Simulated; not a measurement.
Consider the formal exchange of groups at a B–Si bond: `CB(F)[SiH3]` + `C#C[SiH3]` → `C#C[SiH2]B(C)F` + SiH₄.

Gas-phase electronic energies from the program, PBE0-D4/def2-TZVP geometries. CCSD(T)/CBS adds triple-zeta CCSD(T) − MP2 to the extrapolated MP2 energy (def2 sets, frozen cores). This one scheme is used for every species. DFT in def2-TZVPP. B3LYP here is the variant with VWN-RPA as its local correlation; programs differ in this. One conformer a species, not always the lowest.

```json
{"level": "PBE-D4", "ΔE (kJ/mol)": "-4.3", "difference from CCSD(T)/CBS": "-0.9"}
{"level": "r2SCAN-D4", "ΔE (kJ/mol)": "-4.0", "difference from CCSD(T)/CBS": "-0.6"}
{"level": "ωB97X-V", "ΔE (kJ/mol)": "-3.8", "difference from CCSD(T)/CBS": "-0.4"}
{"level": "ωB97M-V", "ΔE (kJ/mol)": "-3.9", "difference from CCSD(T)/CBS": "-0.5"}
{"level": "r2SCAN", "ΔE (kJ/mol)": "-3.1", "difference from CCSD(T)/CBS": "0.3"}
{"level": "B3LYP", "ΔE (kJ/mol)": "-1.4", "difference from CCSD(T)/CBS": "2.0"}
{"level": "CCSD/def2-TZVPP", "ΔE (kJ/mol)": "-3.1", "difference from CCSD(T)/CBS": "0.3"}
{"level": "SCS-MP2/def2-QZVPP", "ΔE (kJ/mol)": "-3.5", "difference from CCSD(T)/CBS": "-0.1"}
{"level": "MP2/CBS(def2)", "ΔE (kJ/mol)": "-4.3", "difference from CCSD(T)/CBS": "-0.9"}
{"level": "CCSD/CBS(def2)", "ΔE (kJ/mol)": "-2.7", "difference from CCSD(T)/CBS": "0.7"}
{"level": "CCSD(T)/CBS", "ΔE (kJ/mol)": "-3.4", "difference from CCSD(T)/CBS": "0"}
```

Largest T1 diagnostic among the species: 0.013.

The D4 term adds −3.1 kJ/mol with B3LYP and −2.0 kJ/mol with PBE0; it sums over pairs of atoms, weighted by their polarisabilities, and B3LYP, whose exchange is more repulsive, gets the larger term.

CCSD(T)/CBS has its own doubt, a few kJ/mol and more with outer-core shells, so smaller differences from it don't rank the levels.

Wall-clock times of runs on species here (5 to 12 atoms): PBE-D4/def2-TZVPP single point (4 runs), 0.6 to 3.3 s each on 2 to 4 threads; B97M-V/def2-TZVPP single point (3 runs), 2 to 12 s each on 2 threads; wB97X-V/def2-TZVPP single point (4 runs), 1.9 to 11 s each on 2 to 4 threads; CCSD(T)/def2-QZVPP single point, 12 s on 2 threads; MP2/def2-QZVPP single point (3 runs), 4.9 to 56 s each on 2 to 4 threads; CCSD(T)/def2-TZVPP single point (4 runs), 1 s to 3.6 min each on 2 to 4 threads. The processor was Arm Neoverse V2 (where recorded). Some hosts were shared, and the program was a development build.
